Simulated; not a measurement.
The same path of CH5ClNSb (9 atoms, charge 0, multiplicity 1) was run twice with different band settings. The coordinate that changes most is the height of N1 over the plane of its neighbours.

The calculation used an electronic-structure code, RKS r2SCANh-D4/def2-SVP.

Relaxed end points:

```xyz
9
Properties=species:S:1:pos:R:3
N -0.279 1.915 0.345
Sb 0.899 0.320 0.874
C -0.167 -1.325 -0.135
Cl 0.969 -2.706 -0.281
H -0.645 1.885 -0.604
H -1.057 2.057 0.984
H 1.897 0.508 -0.506
H -1.032 -1.660 0.450
H -0.495 -1.041 -1.143
```

```xyz
9
Properties=species:S:1:pos:R:3
N -0.779 1.574 0.260
Sb 0.782 0.382 0.882
C -0.051 -1.390 -0.092
Cl 1.222 -2.639 -0.252
H -0.651 1.974 -0.667
H -0.947 2.342 0.905
H 1.808 0.653 -0.474
H -0.869 -1.804 0.511
H -0.428 -1.138 -1.090
```

Common settings: movable images 7; climbing image yes; spring 5.0 eV/Å²; optimiser quadratic models (default); start path IDPP; end points relaxed.

| run | force threshold | iteration limit |
| --- | --- | --- |
| 1 | 0.05 eV/Å | 33 |
| 2 | 0.5 eV/Å | 39 |

Q: What does each run give, and how far can it be trusted?

A: Run 1: converged after 5 iterations, highest image 0.048 eV above the first end. A vibrational analysis at the climbing image gives one clearly imaginary mode, 402i cm⁻¹: a first-order saddle point.
Run 2: converged after 1 iterations, highest image 0.062 eV above the first end. The threshold of 0.5 eV/Å is loose, so the images may lie well off the minimum-energy path. The order of the stationary point at the top wasn't checked.

Wall time of the runs: r2SCANh-D4/def2-SVP relaxation (2 runs, 9 atoms), 55 to 58 s each; r2SCANh-D4/def2-SVP path search (2 runs, 9 atoms), 42 s to 3.4 min each; r2SCANh-D4/def2-SVP vibrational analysis, 3.1 min. They ran on 2 threads of Intel Xeon Platinum 8488C (Sapphire Rapids). This isn't a like-for-like benchmark. The hosts were shared with other jobs. The program was a development build.
